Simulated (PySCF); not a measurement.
## Shieldings and the share of exact exchange

Molecule: `C=C[SiH](O)O`, C$_{2}$H$_{6}$O$_{2}$Si.

Structure with atom numbers: `[CH2:1]=[CH:2][SiH:3]([OH:4])[OH:5]` (H(Xn): hydrogen on atom n). Ha(C1) is cis to Si3; Hb(C1) is trans to Si3.

GIAO shieldings (ppm, equivalent atoms averaged) in PySCF on the PBE0-D3(BJ)/def2-SVP geometry, basis pcSseg-2, gas phase, non-relativistic:

| functional | exact exchange (%) | σ(C2) | σ(C1) | σ(Si3) | σ(O4/O5) |
| --- | --- | --- | --- | --- | --- |
| BLYP | 0 | 28.8 | 29.9 | 347.1 | 263.9 |
| BP86 | 0 | 33.8 | 32.8 | 352.8 | 266.5 |
| PBE | 0 | 33.2 | 32.5 | 352.9 | 266.0 |
| B3LYP | 20 | 32.4 | 31.6 | 360.4 | 271.2 |
| mPW1PW91 | 25 | 37.3 | 34.3 | 369.5 | 275.4 |
| BHandHLYP | 50 | 37.9 | 35.0 | 380.9 | 280.0 |
| HF | 100 | 49.1 | 43.3 | 418.9 | 292.1 |

Q: Fit each shielding as a line in the percentage of exact exchange.

A: σ(C2) = 31.4 + 0.17 x (rms 2.0 ppm); σ(C1) = 31.1 + 0.11 x (rms 1.4 ppm); σ(Si3) = 350.2 + 0.67 x (rms 2.7 ppm); σ(O4/O5) = 266.1 + 0.27 x (rms 1.3 ppm). The functionals also differ in their semilocal parts, which the line can't hold; Hartree–Fock has no correlation at all.

Q: What does the line predict for PBE0 (25 %), and what does the run give?

A: σ(C2): 35.6 predicted, 37.8 computed; σ(C1): 33.9 predicted, 34.9 computed; σ(Si3): 366.9 predicted, 369.9 computed; σ(O4/O5): 272.9 predicted, 275.1 computed ppm.

Time and hardware: 8 timed runs behind this (inputs of 11 atoms) took 13 to 43 s of wall time each (median 32 s), on one thread of AMD EPYC 9R45 or Arm Neoverse V1 (where recorded). Among them: BHandHLYP/pcSseg-2 NMR shielding, 13 s; HF/pcSseg-2 NMR shielding, 15 s; BP86/pcSseg-2 NMR shielding, 40 s; mPW1PW91/pcSseg-2 NMR shielding, 43 s. Each time covers all that its run computed. Some hosts were shared, so the times are rough.
